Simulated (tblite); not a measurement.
Method: GFN2-xTB as coded in tblite; computed harmonic values from a numerical Hessian at the method's own geometry, unscaled. This tight-binding method is rough: wavenumbers can miss measured ones by several per cent, in bad cases by 10 to 20. Modes of hydrogen on silicon can be 10 to 20 % off. One conformer each. Thermal functions are those of the rigid rotor and harmonic oscillator, without mixing of conformers.

Question: Order these by their zero-point energy, highest first (kJ/mol).
A. `C#C[Si@@H]1CC[C@@H]1C(F)(F)F`
B. `C([P@@](C)(O)=O)CCC`
C. `O[C@@]12CCC[C@@H]1C2`
D. `CCCCP(C)(C)=O`

Answer: D (522.1), B (461.8), C (387.8), A (295.2).

```json
{"SMILES": "CCCCP(C)(C)=O", "atoms": "23", "mass (u)": "134.09", "symmetry number": "1", "modes under 300 cm⁻¹": "11", "ZPE (kJ/mol)": "522.1", "S translation (J/(mol K))": "169.9", "S rotation": "123.8", "S vibration": "154.3", "S": "448.0", "Cp": "182.7"}
{"SMILES": "CCCC[P@](C)(=O)O", "atoms": "21", "mass (u)": "136.07", "symmetry number": "1", "modes under 300 cm⁻¹": "11", "ZPE (kJ/mol)": "461.8", "S translation (J/(mol K))": "170.1", "S rotation": "123.3", "S vibration": "146.6", "S": "440.0", "Cp": "176.3"}
{"SMILES": "O[C@@]12CCC[C@@H]1C2", "atoms": "17", "mass (u)": "98.07", "symmetry number": "1", "modes under 300 cm⁻¹": "3", "ZPE (kJ/mol)": "387.8", "S translation (J/(mol K))": "166.0", "S rotation": "112.8", "S vibration": "49.0", "S": "327.8", "Cp": "115.6"}
{"SMILES": "C#C[Si@@H]1CC[C@@H]1C(F)(F)F", "atoms": "17", "mass (u)": "164.03", "symmetry number": "1", "modes under 300 cm⁻¹": "8", "ZPE (kJ/mol)": "295.2", "S translation (J/(mol K))": "172.5", "S rotation": "125.2", "S vibration": "141.5", "S": "439.1", "Cp": "176.9"}
```

Entropies and Cp are for 298.15 K and 1 bar.

Timing: of two of the runs behind this (GFN2-xTB harmonic vibrations; inputs of 17 atoms), the shorter took 0.45 s of wall time and the longer 1.2 s, on one thread of Arm Neoverse N1 or Arm Neoverse V1. The hosts were shared with other jobs.
